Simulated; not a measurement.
The gradient vanishes at this geometry of C2H8Ge2 (drawn as C=[CH][GeH2][GeH3]).

```xyz
12

C     -2.5159    -0.5840    -0.0299
C     -1.1919    -0.6941    -0.0031
Ge     0.0412     0.8360    -0.0210
Ge     2.3728     0.0790     0.0402
H     -3.1624    -1.4567    -0.0193
H     -3.0211     0.3762    -0.0636
H     -0.7521    -1.6872     0.0311
H     -0.2018     1.6806    -1.2905
H     -0.2460     1.7450     1.1936
H      3.1439     0.5491    -1.2074
H      2.4325    -1.4615     0.0836
H      3.1007     0.6177     1.2861
```
Charge 0, spin multiplicity 1.

Problem. Is this stationary point a minimum or a saddle point for B3LYP (VWN5)/def2-TZVP, restricted as run? Give the evidence from the Hessian.

Solution. Saddle of order 2, 81i, 70i cm⁻¹. Harmonic wavenumbers (cm⁻¹): 81i, 70i, 88, 238, 308, 330, 444, 462, 536, 564, 685, 708, 812, 874, 886, 887, 988, 1030, 1036, 1295, 1442, 1655, 2100, 2102, 2113, 2124, 2128, 3108, 3128, 3183. The lowest imaginary mode moves mainly H6, H7. Stepping along it and relaxing lowers the energy by 2.08 kcal/mol: the bonds are kept (that point against this one: another conformation, C–C–Ge–Ge torsions 114° against 180°), and the point group is then C1 (minimum).
